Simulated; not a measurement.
Reactions of `[CH3][AlH][OH]`.

Computed with an electronic-structure code on PBE0-D4/def2-TZVP structures; ΔE is electronic, products minus reactants. CBS: MP2 limit from def2 TZ/QZ plus the TZ coupled-cluster correction, frozen cores. This one scheme is used for every species. Functionals use def2-TZVPP. For Se outer-core shells are correlated without core-valence functions, which leaves a few kJ/mol of doubt a bond. Scalar relativity is left out up to krypton. One conformer a species, not always the lowest. Close contacts that the SMILES don't draw, and that count in the energies: S···Al 2.56 Å in `[CH3][AlH][O]CS`; Se···Al 2.74 Å in `[OH][Al]([F])[CH2][SeH]`; Se···Al 2.72 Å in `[OH][AlH][CH2][SeH]`.

```tsv
reaction	ωB97X-V (kJ/mol)	CCSD/CBS(def2) (kJ/mol)	CCSD(T)/CBS(def2) (kJ/mol)
`[CH3][AlH][OH]` + `F[SiH3]` → `[CH3][AlH][SiH2]F` + H₂O	152	153	151
`[CH3][AlH][OH]` + `CC[Si]O` → `CC[Si]OC` + `[OH][AlH2]`	99	106	106
`[CH3][AlH][OH]` + `OCS` → `[CH3][AlH][O]CS` + H₂O	-22	-20	-25
`[CH3][AlH][OH]` + `[OH][Al]([F])[CH2][SeH]` → `[OH][AlH][CH2][SeH]` + `[CH3][Al]([OH])[F]`	-7	-8	-8
`[CH3][AlH][OH]` + `CF` → `[CH3][AlH][CH2]F` + H₂O	168	169	167
`[CH3][AlH][OH]` + `N=C=O` → `[CH3][AlH][N]=C=O` + H₂O	-9	-14	-13
`[CH3][AlH][OH]` + NH₃ → `[NH2][AlH][OH]` + CH₄	-96	-98	-97
`[CH3][AlH][OH]` + `BO` → `B[O][AlH][OH]` + CH₄	-142	-146	-144
`[CH3][AlH][OH]` + HCl → `[CH3][AlH][Cl]` + H₂O	-29	-32	-32
`[CH3][AlH][OH]` + `O[SiH](F)F` → `[CH3][AlH][O][SiH](F)F` + H₂O	-27	-33	-32
```

Largest T1 diagnostic: 0.018, for `N=C=O`.

Wall times of runs on species here (2 to 13 atoms): PBE0-D4/def2-TZVPP single point (25 runs), 0.2 to 7.5 s each; wB97X-V/def2-TZVPP single point (25 runs), 0.5 to 17 s each; CCSD(T)/def2-TZVPP single point (25 runs), 0.25 s to 5.4 min each; PBE0-D4/def2-TZVP vibrational analysis (24 runs), 0.8 s to 3.3 min each. They ran on 2 to 4 threads of various AMD EPYC, Arm Neoverse and Intel Xeon processors (where recorded). Some hosts were shared, and the program was a development build.
